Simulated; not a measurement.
Results of a calculation; reference values are marked as such.
Q: Coulomb parameter of the 4d shell of the ruthenium ion Ru+ in the model configuration [Kr] 4d6 5s1, as a second difference U = [E(n + 1) + E(n - 1) - 2 E(n)] / (1)^2 with all orbitals relaxed. "Bare": the charge of the atom changes with n. "Screened": the 5s shell takes up the change at fixed total charge, which measures U(4d,4d) + U(5s,5s) - 2 U(4d,5s). Level of theory: Dirac Kohn-Sham, BLYP, spin-unpolarised, spherical densities, point nucleus; open shells are shared between the two j in proportion to 2j + 1 (a radial shooting solver on a logarithmic mesh with Libxc functionals). Estimate both.

A: U(bare) = 11.194 eV, U(screened by 5s) = 1.719 eV.

Cost: 5 timed runs behind this needed 0.11 to 0.12 s of wall time each (median 0.12 s), on one thread (processor not recorded).
